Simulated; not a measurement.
The gradient vanishes at this geometry of [BH2]+.

```xyz
3

B     -0.0046    -0.2658    -0.6684
H     -0.7022     0.1144     0.3463
H      0.7068     0.1514     0.3221
```
Charge +1, spin multiplicity 3.

Question: A frequency calculation with r2SCANh/def2-TZVP, unrestricted follows. What does it show?

Answer: Minimum. Harmonic wavenumbers (cm⁻¹): 843, 1747, 2160. At this level the state lies 83.5 kcal/mol above the end found at multiplicity 1. At this point <S²> = 2.00.
